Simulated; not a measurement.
All-electron atom: Ds I in [Rn] 5f14 6d9 7s1 (a chosen configuration; the ground configuration is not known). Method: scalar-relativistic Kohn-Sham, r2SCAN, spin-polarised, spherical densities, finite nucleus; open shells are filled with parallel spins first (spin-orbit coupling, left out, can overturn this in heavy ions); meta-GGA in the generalised Kohn-Sham scheme; Fermi nuclear charge, rms radius 6.05 fm (estimated from 0.836 A^(1/3) + 0.57 fm); computed with a radial shooting solver on a logarithmic mesh with Libxc functionals.

Unscreened Slater integrals over Kohn-Sham orbitals (hartree). They are taken over the spin-up orbitals.

F0(6d,6d): 0.47094
F2(6d,6d): 0.24346
F4(6d,6d): 0.16047
F0(6d,7s): 0.38851
G2(6d,7s): 0.14226
F0(6d,6p): 0.55732
F2(6d,6p): 0.26181
G1(6d,6p): 0.28799
G3(6d,6p): 0.18004
F0(6d,5f): 0.60303
F2(6d,5f): 0.16824
F4(6d,5f): 0.081843
G1(6d,5f): 0.057360
G3(6d,5f): 0.050667
G5(6d,5f): 0.040606
F0(7s,7s): 0.34655
F0(7s,6p): 0.42570
G1(7s,6p): 0.046376
F0(7s,5f): 0.44584
G3(7s,5f): 0.017779
F0(6p,6p): 0.72756
F2(6p,6p): 0.39759
F0(6p,5f): 0.85491
F2(6p,5f): 0.34490
G2(6p,5f): 0.16948
G4(6p,5f): 0.13415
F0(5f,5f): 1.2009
F2(5f,5f): 0.61093
F4(5f,5f): 0.40681
F6(5f,5f): 0.30213

Derived for the open shells (J is the average intra-shell exchange parameter used in DFT+U). 6d: Racah B = F2/49 - 5 F4/441 = 0.003149 hartree, C = 35 F4/441 = 0.01274 hartree, C/B = 4.04, F4/F2 = 0.659, J = (F2 + F4)/14 = 0.02885 hartree.

Run time: the calculation behind this took 0.33 s of wall time on one thread (processor not recorded).
